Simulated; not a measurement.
Species: Lr LXXI. Configuration: [Ar] 3d10 4s2 4p3. All-electron calculation, Dirac Kohn-Sham, exchange-only PBE, spin-unpolarised, spherical densities, finite nucleus; open shells fill j = l - 1/2 first; Fermi nuclear charge, rms radius 5.95 fm (estimated from 0.836 A^(1/3) + 0.57 fm). Program: a radial shooting solver on a logarithmic mesh with Libxc functionals.

Radial electron density D(r) = 4 pi r^2 rho(r):

r (bohr),D(r) (e/bohr)
0.001787,80.67
0.002015,90.29
0.002272,100.4
0.002562,110.9
0.002865,120.9
0.00323,131.5
0.003642,141.7
0.004107,151.0
0.004593,158.7
0.005179,165.4
0.005839,170.0
0.006584,172.3
0.007423,172.2
0.008303,169.9
0.009362,165.6
0.01056,159.9
0.0119,154.0
0.01331,149.5
0.01501,146.9
0.01692,147.9
0.01908,153.1
0.02134,161.5
0.02406,173.3
0.02713,185.5
0.03059,195.2
0.03421,199.3
0.03858,196.7
0.04349,187.1
0.04904,173.2
0.05485,160.6
0.06185,152.7
0.06973,153.6
0.07862,162.6
0.08864,174.1
0.09915,179.9
0.1118,174.1
0.126,154.0
0.1421,124.2
0.159,95.23
0.1792,70.06
0.2021,53.52
0.2278,42.94
0.2548,34.53
0.2873,24.86
0.324,15.24
0.3653,7.640
0.4086,3.265
0.4606,1.027
0.5194,0.2443
0.5856,0.04264
0.655,0.006149
0.7385,0.0005364

D(r) has 3 maxima, at r = 0.00696, 0.0348, 0.0999 bohr, and minima at 0.0155, 0.0649 bohr, inside which lie 2.17, 10.78 electrons.

Run time: the calculation behind this took 0.08 s of wall time on one thread (processor not recorded).
